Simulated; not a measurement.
InCNCl2⁺, that is InCl2(CN) with one electron fewer. Charge 1, multiplicity 2. Geometry PBE0-D4/def2-SVP, that of the neutral singlet; atoms count from 1.

| atom | x (Å) | y (Å) | z (Å) |
| --- | --- | --- | --- |
| In1 | -0.302 | 0.515 | 0.024 |
| Cl2 | 0.530 | 2.319 | 1.215 |
| Cl3 | -2.335 | 0.755 | -1.058 |
| C4 | 0.761 | -1.294 | -0.068 |
| N5 | 1.347 | -2.295 | -0.113 |

In the def2 sets In takes a core potential; there is no spin–orbit coupling.

(1) Estimate the Mulliken populations from the PBE0/def2-TZVP orbitals of the program.

(2) Where does the spin sit?

(3) And the Mayer bond orders between bonded heavy atoms (over 0.3)?

Answers

(1) 
```
atom  charge (e)  spin (α − β)
 In1        1.05         -0.04
 Cl2        0.01          0.41
 Cl3        0.01          0.41
  C4       -0.18          0.08
  N5        0.11          0.14
```
Mulliken values and Mayer orders depend strongly on the basis.

(2) Summed by element: In -0.04, Cl 0.82, C 0.08, N 0.14, of 1 unpaired in all. Largest on single atoms: Cl2 0.41, Cl3 0.41, N5 0.14.

(3) In1–Cl2 0.95 (2.32 Å); In1–Cl3 0.95 (2.32 Å); In1–C4 0.84 (2.10 Å); C4–N5 2.87 (1.16 Å). Values over 0.3 also appear between atoms too far apart for a bond (Cl2–Cl3 0.32 at 3.98 Å); they arise where an orbital or an unpaired electron spreads over both atoms.
